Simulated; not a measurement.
Two members of one family (Series InMe2X), computed with an electronic-structure code in the gas phase; def2 core potentials for In, Te, no spin–orbit coupling. The two geometries come from different levels. Binding counts from free atoms in the multiplicity of their measured ground term, without zero-point energy. A dash marks a value that wasn't run or was left out as unsound. The structures are stationary points that may keep the symmetry of their start. Remarks come from the PBE and PBE0 runs and from stability tests at other levels; not every state was tested. HOMO above LUMO (over both spins in singlets and doublets, within one spin in higher multiplets; at PBE or PBE0), or a gap under 0.15 eV within one spin, warns that the state may not be the lowest or that an electron is smeared out.

First: InMe2(NH2) (singlet, charge 0, r2SCAN-D4/def2-SVP geometry).

```xyz
12

In   -0.023    0.039    0.039
C    -1.358   -0.558   -1.558
H    -2.224    0.119   -1.602
H    -1.721   -1.582   -1.381
H    -0.841   -0.542   -2.528
C     1.993   -0.567    0.544
H     2.244   -0.236    1.563
H     2.705   -0.111   -0.160
H     2.105   -1.660    0.483
N    -0.812    1.430    1.297
H    -1.732    1.848    1.196
H    -0.336    1.819    2.105
```

```csv
level,HOMO (eV),LUMO (eV),gap (eV),vertical IE (eV),vertical triplet (eV),binding per atom (eV)
PBE-D4/def2-SVP,-4.98,-0.90,4.08,–,–,3.51
PBE-D4/def2-TZVP,-5.20,-1.07,4.14,8.44,4.41,3.52
r2SCAN-D4/def2-TZVP,-5.44,-0.78,4.66,8.47,4.41,3.46
PBE0-D4/def2-TZVP,-6.50,-0.36,6.14,8.58,4.57,3.47
HSE06-D4/def2-TZVP,-6.10,-0.72,5.38,–,–,3.47
```

Remarks: gap within one spin near zero at PBE or PBE0 (+1 doublet), gap within one spin near zero at PBE or PBE0 (triplet).

Second: InMe2(TeMe) (singlet, charge 0, PBE-D4/def2-SVP geometry).

```tsv
atom	x (Å)	y (Å)	z (Å)
In1	-0.812	0.098	-0.057
C2	0.082	-0.746	1.754
H3	-0.130	-1.834	1.786
H4	-0.370	-0.272	2.646
H5	1.177	-0.594	1.769
C6	-2.935	0.394	-0.476
H7	-3.483	0.635	0.455
H8	-3.352	-0.542	-0.900
H9	-3.075	1.209	-1.211
Te10	0.907	0.877	-2.041
C11	2.766	0.263	-1.048
H12	2.639	0.298	0.048
H13	3.554	0.975	-1.354
H14	3.033	-0.760	-1.371
```

Question: What does the change do? Estimate second minus first.

Answer: 
```tsv
level	Δ HOMO (eV)	Δ LUMO (eV)	Δ gap (eV)	Δ vertical IE (eV)	Δ vertical triplet (eV)	Δ binding per atom (eV)
PBE-D4/def2-SVP	0.11	-0.74	-0.85	–	–	0.04
PBE-D4/def2-TZVP	0.21	-0.67	-0.88	-0.73	-1.00	0.03
r2SCAN-D4/def2-TZVP	0.23	-0.74	-0.98	–	-0.97	0.04
PBE0-D4/def2-TZVP	0.55	-0.70	-1.26	-0.84	-1.03	0.04
HSE06-D4/def2-TZVP	0.53	-0.70	-1.24	–	–	0.04
```

Remarks: gap within one spin near zero at PBE or PBE0 (+1 doublet), gap within one spin near zero at PBE or PBE0 (triplet).

Time and hardware: 23 timed runs behind this (inputs of 12 to 14 atoms) needed 0.9 to 38 s of wall time each (median 8.5 s), on 2 to 4 threads of AMD EPYC 7R13 or Arm Neoverse V2. Of these: PBE-D4/def2-SVP single point (2 runs, 12 to 14 atoms), 0.9 to 2.3 s each on 2 to 4 threads; PBE-D4/def2-TZVP single point (6 runs, 12 to 14 atoms), 1.7 to 11 s each on 2 to 4 threads; r2SCAN-D4/def2-TZVP single point (5 runs, 12 to 14 atoms), 3.2 to 21 s each on 2 to 4 threads; PBE0-D4/def2-TZVP single point (6 runs, 12 to 14 atoms), 2.3 to 29 s each on 2 to 4 threads; r2SCAN-D4/def2-SVP relaxation (12 atoms), 17 s on 4 threads; PBE-D4/def2-SVP relaxation (14 atoms), 38 s on 2 threads. Each time covers all that its run computed. The hosts were shared, and the program was a development build.
